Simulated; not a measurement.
Reactions of BClH3Sb (`Cl[BH][SbH2]`).

Gas-phase electronic energies from the program, PBE0-D4/def2-TZVP geometries. CCSD(T)/CBS adds triple-zeta CCSD(T) − MP2 to the extrapolated MP2 energy (def2 sets, frozen cores). This one scheme is used for every species. Functionals use def2-TZVPP. def2 core potentials past Kr. For Br, Sb outer-core shells are correlated without core-valence functions, which leaves a few kJ/mol of doubt a bond. Scalar relativity is left out up to krypton. Each species was taken in one conformer, which may not be the lowest.

```json
{"reaction": "`Cl[BH][SbH2]` + `CCl` → `ClBCCl` + `[SbH3]`", "PBE-D4 (kJ/mol)": "1", "CCSD(T)/CBS(def2) (kJ/mol)": "6"}
{"reaction": "`Cl[BH][SbH2]` + H₂O → `O[BH][SbH2]` + HCl", "PBE-D4 (kJ/mol)": "-42", "CCSD(T)/CBS(def2) (kJ/mol)": "-39"}
{"reaction": "`Cl[BH][SbH2]` + CH₃OH → `OCBCl` + `[SbH3]`", "PBE-D4 (kJ/mol)": "-7", "CCSD(T)/CBS(def2) (kJ/mol)": "1"}
{"reaction": "`Cl[BH][SbH2]` + `CCN` → `CC[NH][SbH2]` + `BCl`", "PBE-D4 (kJ/mol)": "32", "CCSD(T)/CBS(def2) (kJ/mol)": "24"}
{"reaction": "`Cl[BH][SbH2]` + HBr → `ClBBr` + `[SbH3]`", "PBE-D4 (kJ/mol)": "-74", "CCSD(T)/CBS(def2) (kJ/mol)": "-71"}
{"reaction": "`Cl[BH][SbH2]` + `C=NCO` → `C=NC[O][SbH2]` + `BCl`", "PBE-D4 (kJ/mol)": "11", "CCSD(T)/CBS(def2) (kJ/mol)": "6"}
{"reaction": "`Cl[BH][SbH2]` + NH₃ → `N[BH][SbH2]` + HCl", "PBE-D4 (kJ/mol)": "-47", "CCSD(T)/CBS(def2) (kJ/mol)": "-47"}
{"reaction": "`Cl[BH][SbH2]` + CH₄ → `CBCl` + `[SbH3]`", "PBE-D4 (kJ/mol)": "1", "CCSD(T)/CBS(def2) (kJ/mol)": "4"}
{"reaction": "`Cl[BH][SbH2]` + `CCC` → `C[CH](C)[SbH2]` + `BCl`", "PBE-D4 (kJ/mol)": "43", "CCSD(T)/CBS(def2) (kJ/mol)": "34"}
{"reaction": "`Cl[BH][SbH2]` + CH₃NH₂ → `CNBCl` + `[SbH3]`", "PBE-D4 (kJ/mol)": "-143", "CCSD(T)/CBS(def2) (kJ/mol)": "-139"}
```

Largest T1 diagnostic: 0.015, for `O[BH][SbH2]`.

Wall-clock times of runs on species here (2 to 13 atoms): PBE-D4/def2-TZVPP single point (24 runs), 0.25 to 3.2 s each; PBE0-D4/def2-TZVPP single point (24 runs), 0.2 to 3.4 s each; PBE0-D4/def2-TZVP relaxation (24 runs), 0.65 to 65 s each; CCSD(T)/def2-TZVPP single point (24 runs), 0.25 s to 4.7 min each; PBE0-D4/def2-TZVP vibrational analysis (22 runs), 0.8 s to 2 min each. They ran on 2 to 4 threads of various AMD EPYC and Arm Neoverse processors (where recorded). Some hosts were shared, and the program was a development build.
